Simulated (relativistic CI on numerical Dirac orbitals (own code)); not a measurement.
Line list: Forbidden lines, Ra14+

Computed by Dirac-Coulomb-Breit CI, KLI orbitals optimised for each configuration, model QED (radiative potential, 1s self-energy scaled to tabulated hydrogen-like ionisation energies), unscaled Slater integrals (own radial code, finite nucleus).

CI space (outside the closed core [Kr] 4d10 4f14): 5s2.5p6.5d6, 5s2.5p6.5d5.5f, 5s2.5p5.5d7, 5s2.5p6.5d5.6s, 5s2.5p6.5d5.6p, 5s2.5p6.5d5.5g, 5s.5p6.5d7, 5s2.5p5.5d6.5f, 5s2.5p6.5d4.5f.6s, 5s2.5p6.5d4.6s.6p, 5s2.5p6.5d5.7s, 5s2.5p5.5d6.5g, 5s2.5p5.5d6.6s, 5s2.5p6.5d5.7p, 5s2.5p6.5d5.8s, 5s2.5p6.5d4.6s2, 5s2.5p6.5d3.5f.6s2, 5s2.5p6.5d3.6s2.6p, 5s2.5p6.5d3.5g.6s2, 5p6.5d8, 5p5.5d9, 5s.5p6.5d5.6s2, 5s.5p6.5d4.5f.6s2, 5s.5p6.5d4.6s2.6p, 5s.5p6.5d4.5g.6s2. Double excitations out of closed p, d and f shells are left out; levels of such configurations are missing from the list, as are those of other unlisted configurations, and high levels can miss mixing partners. These lack a partner that the ground configuration has and come out too high: 5s2.5p5.5d6.5f, 5s2.5p5.5d6.5g, 5s2.5p5.5d6.6s.

```csv
λ vac (nm),Lower,Upper,Type,A (s⁻¹),E lower (eV),E upper (eV)
86.378,5s2.5p6.5d6 5D_3 [4],5s2.5p6.5d6 3F_4 [27],M1,4.19e+02,4.8451,19.1988
88.845,5s2.5p6.5d6 5D_3 [4],5s2.5p6.5d6 3F_2 [26],M1,5.71e+02,4.8451,18.8002
92.075,5s2.5p6.5d6 5D_4 [5],5s2.5p6.5d6 3F_4 [27],M1,7.75e+02,5.7332,19.1988
95.912,5s2.5p6.5d6 5D_4 [1],5s2.5p6.5d6 3F_4 [18],M1,3.05e+02,0.0000,12.9269
102.75,5s2.5p6.5d6 5D_4 [1],5s2.5p6.5d6 3F_3 [16],M1,6.86e+02,0.0000,12.0668
107.46,5s2.5p6.5d6 5D_3 [4],5s2.5p6.5d6 1D_2 [25],M1,7.44e+02,4.8451,16.3827
117.95,5s2.5p6.5d6 3P_2 [2],5s2.5p6.5d6 3F_3 [16],M1,4.63e+02,1.5553,12.0668
118.10,5s2.5p6.5d6 3P_2 [2],5s2.5p6.5d6 3P_2 [15],M1,4.09e+02,1.5553,12.0538
124.21,5s2.5p6.5d6 5D_1 [6],5s2.5p6.5d6 3P_1 [23],M1,1.36e+03,5.8554,15.8369
135.84,5s2.5p6.5d6 5D_2 [11],5s2.5p6.5d6 3P_1 [28],M1,4.86e+03,10.5594,19.6864
137.38,5s2.5p6.5d6 3G_5 [7],5s2.5p6.5d6 1G_4 [24],M1,1.78e+03,7.2112,16.2362
137.64,5s2.5p6.5d6 5D_4 [5],5s2.5p6.5d6 3G_3 [22],M1,4.79e+02,5.7332,14.7408
139.07,5s2.5p6.5d6 5D_3 [4],5s2.5p6.5d6 3D_3 [20],M1,1.95e+03,4.8451,13.7602
142.19,5s2.5p6.5d6 5D_4 [1],5s2.5p6.5d6 3G_3 [10],M1,1.10e+03,0.0000,8.7194
150.45,5s2.5p6.5d6 5D_2 [11],5s2.5p6.5d6 3F_2 [26],M1,1.30e+03,10.5594,18.8002
154.28,5s2.5p6.5d6 3G_4 [14],5s2.5p6.5d6 3F_4 [27],M1,9.94e+02,11.1623,19.1988
154.46,5s2.5p6.5d6 5D_4 [5],5s2.5p6.5d6 3D_3 [20],M1,1.54e+03,5.7332,13.7602
157.77,5s2.5p6.5d6 3F_2 [9],5s2.5p6.5d6 1D_2 [25],M1,1.31e+03,8.5240,16.3827
160.10,5s2.5p6.5d6 3D_1 [13],5s2.5p6.5d6 3F_2 [26],M1,8.98e+02,11.0559,18.8002
161.79,5s2.5p6.5d6 3G_3 [10],5s2.5p6.5d6 1D_2 [25],M1,7.62e+02,8.7194,16.3827
162.44,5s2.5p6.5d6 3P_2 [15],5s2.5p6.5d6 3P_1 [28],M1,5.27e+03,12.0538,19.6864
164.94,5s2.5p6.5d6 3G_3 [10],5s2.5p6.5d6 1G_4 [24],M1,5.26e+02,8.7194,16.2362
171.83,5s2.5p6.5d6 3G_5 [7],5s2.5p6.5d6 1I_6 [21],M1,5.36e+02,7.2112,14.4267
171.93,5s2.5p6.5d6 5D_4 [1],5s2.5p6.5d6 3G_5 [7],M1,4.16e+02,0.0000,7.2112
171.99,5s2.5p6.5d6 5D_3 [4],5s2.5p6.5d6 3P_2 [15],M1,2.40e+03,4.8451,12.0538
172.35,5s2.5p6.5d6 5D_4 [5],5s2.5p6.5d6 3F_4 [18],M1,3.62e+03,5.7332,12.9269
172.70,5s2.5p6.5d6 3H_6 [8],5s2.5p6.5d6 1I_6 [21],M1,1.23e+03,7.2477,14.4267
173.84,5s2.5p6.5d6 3F_3 [16],5s2.5p6.5d6 3F_4 [27],M1,1.24e+03,12.0668,19.1988
174.51,5s2.5p6.5d6 1S_0 [17],5s2.5p6.5d6 3P_1 [28],M1,1.97e+03,12.5819,19.6864
177.92,5s2.5p6.5d6 3P_2 [2],5s2.5p6.5d6 3F_2 [9],M1,1.53e+03,1.5553,8.5240
184.13,5s2.5p6.5d6 3F_3 [16],5s2.5p6.5d6 3F_2 [26],M1,1.27e+03,12.0668,18.8002
184.32,5s2.5p6.5d6 5D_1 [6],5s2.5p6.5d6 1S_0 [17],M1,6.14e+03,5.8554,12.5819
187.25,5s2.5p6.5d6 3P_0 [3],5s2.5p6.5d6 3D_1 [13],M1,8.31e+02,4.4345,11.0559
193.98,5s2.5p6.5d6 3G_5 [7],5s2.5p6.5d6 3H_5 [19],M1,7.52e+02,7.2112,13.6029
195.09,5s2.5p6.5d6 3H_6 [8],5s2.5p6.5d6 3H_5 [19],M1,1.46e+03,7.2477,13.6029
199.43,5s2.5p6.5d6 3F_2 [9],5s2.5p6.5d6 3G_3 [22],M1,7.28e+02,8.5240,14.7408
200.03,5s2.5p6.5d6 5D_1 [6],5s2.5p6.5d6 3P_2 [15],M1,6.46e+02,5.8554,12.0538
205.90,5s2.5p6.5d6 3G_3 [10],5s2.5p6.5d6 3G_3 [22],M1,1.16e+03,8.7194,14.7408
216.25,5s2.5p6.5d6 5D_4 [1],5s2.5p6.5d6 5D_4 [5],M1,1.98e+03,0.0000,5.7332
216.92,5s2.5p6.5d6 3G_5 [7],5s2.5p6.5d6 3F_4 [18],M1,8.08e+02,7.2112,12.9269
216.97,5s2.5p6.5d6 5D_3 [4],5s2.5p6.5d6 5D_2 [11],M1,2.20e+03,4.8451,10.5594
236.78,5s2.5p6.5d6 3F_2 [9],5s2.5p6.5d6 3D_3 [20],M1,4.56e+02,8.5240,13.7602
255.90,5s2.5p6.5d6 5D_4 [1],5s2.5p6.5d6 5D_3 [4],M1,1.43e+03,0.0000,4.8451
288.33,5s2.5p6.5d6 3P_2 [2],5s2.5p6.5d6 5D_1 [6],M1,1.61e+03,1.5553,5.8554
376.87,5s2.5p6.5d6 3P_2 [2],5s2.5p6.5d6 5D_3 [4],M1,2.62e+02,1.5553,4.8451
```

Terms are leading LS components. Brackets give the number of a level in order of energy, since labels repeat. The list gives strong lines, with weight on those to low levels, among the lowest 400 of 9941 levels, so that lines to higher ones, which can be the strongest, are missing. Levels whose partners in the same complex of configurations lie outside the list can be far off, and so can their lines. Rates are taken at the computed energies, electric ones in the length gauge.

At this charge energies of transitions that change n are usually good to better than 1 %, and those within a shell (Δn = 0) to a few per cent. Terms inside the open d or f shell come out 10 to 20 % too wide with unscaled integrals. Levels and lines within the n = 5 or 6 shells can be off by up to 10 % or somewhat more, and those that change n by about 2 %, since core polarisation is missing.

LS names give the leading component of a level, which can be under half, so a name can repeat, a term be missing and a line seem to break the LS rules.

The run behind this needed 10 s of wall time on one thread of Intel Xeon 6975P-C (Granite Rapids). The host was shared with other jobs.
